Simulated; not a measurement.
Geometry optimisation, RKS B3LYP/6-31G.

Input:

```yaml
crystal:
  periodic: [false, false, false]
  atoms:
    - { symbol: C, position_ang: [-0.0137, 0.2758, -2.3262] }
    - { symbol: C, position_ang: [1.1091, 0.1493, -1.3861] }
    - { symbol: Al, position_ang: [0.521, -0.7191, 0.3112] }
    - { symbol: C, position_ang: [0.75361, 0.32345, 2.03507] }
    - { symbol: Si, position_ang: [-0.57152, -2.77662, 0.29559] }
    - { symbol: C, position_ang: [-0.74191, -3.41479, -1.46548] }
    - { symbol: H, position_ang: [0.3165, 0.7935, -3.276] }
    - { symbol: H, position_ang: [-0.4693, -0.6505, -2.5864] }
    - { symbol: H, position_ang: [-0.8328, 0.9907, -1.8429] }
    - { symbol: H, position_ang: [1.5529, 1.1464, -1.1273] }
    - { symbol: H, position_ang: [1.8794, -0.4806, -1.8425] }
    - { symbol: H, position_ang: [0.35242, -0.34651, 2.87879] }
    - { symbol: H, position_ang: [0.27953, 1.18883, 1.98727] }
    - { symbol: H, position_ang: [1.8604, 0.38535, 2.20287] }
    - { symbol: H, position_ang: [-1.92687, -2.62651, 0.88806] }
    - { symbol: H, position_ang: [0.14251, -3.7563, 1.08682] }
    - { symbol: H, position_ang: [-1.25227, -2.63941, -2.10221] }
    - { symbol: H, position_ang: [0.25945, -3.64069, -1.8614] }
    - { symbol: H, position_ang: [-1.33662, -4.34161, -1.44791] }
basis:
  gaussian: { orbitals: "6-31G" }
hamiltonian:
  xc: b3lyp
relax:
  f_tol: 0.015
  max_steps: 40
```

Command:

```bash
$ dft run input.yaml --threads 1 --pin off --max-ram 2048MiB --backend cpu --events-out ev --progress --plain --runs-dir out
```

Task: Where does it end, and by what steps?

Result: It converged. The force dipped under the threshold on the way, but the program's further checks kept it going. Limits of this set-up: no polarisation functions. After 28 steps the energy has fallen by 0.921 eV; H11 moved furthest, 0.73 Å.

```tsv
step	energy less start (eV)	largest force component (eV/Å)	accepted
0	0.0000	6.245	yes
1	-0.8123	1.805	yes
2	-0.9022	0.279	yes
3	-0.9102	0.106	yes
4	-0.9124	0.087	yes
5	-0.9139	0.035	yes
6	-0.9145	0.010	yes
7	-0.9143	0.093	no
8	-0.9146	0.074	yes
9	-0.9152	0.043	yes
10	-0.9154	0.067	yes
11	-0.9159	0.038	yes
12	-0.9162	0.022	yes
13	-0.9168	0.026	yes
14	-0.9162	0.146	no
15	-0.9174	0.040	yes
16	-0.9175	0.082	yes
17	-0.9180	0.055	yes
18	-0.9185	0.027	yes
19	-0.9170	0.203	no
20	-0.8837	0.498	no
21	-0.9191	0.004	yes
22	-0.9195	0.076	yes
23	-0.9200	0.029	yes
24	-0.9203	0.007	yes
25	-0.9209	0.039	yes
26	-0.9136	0.280	no
27	-0.9204	0.040	no
28	-0.9211	0.004	yes
```

```xyz
19
Properties=species:S:1:pos:R:3
C 0.082 0.275 -2.519
C 0.990 0.454 -1.282
Al 0.492 -0.571 0.363
C 1.010 0.171 2.134
Si -0.753 -2.725 0.258
C -0.874 -3.593 -1.468
H 0.439 0.862 -3.376
H 0.036 -0.773 -2.838
H -0.948 0.597 -2.315
H 1.053 1.519 -1.008
H 2.024 0.166 -1.542
H 0.914 -0.556 2.948
H 0.375 1.035 2.382
H 2.047 0.535 2.118
H -2.166 -2.521 0.771
H -0.143 -3.715 1.230
H -1.391 -2.950 -2.189
H 0.123 -3.816 -1.862
H -1.428 -4.533 -1.383
```

Run time: 6.3 min on 1 thread of Arm Neoverse N1 (shared host), peak memory 0.24 GiB.
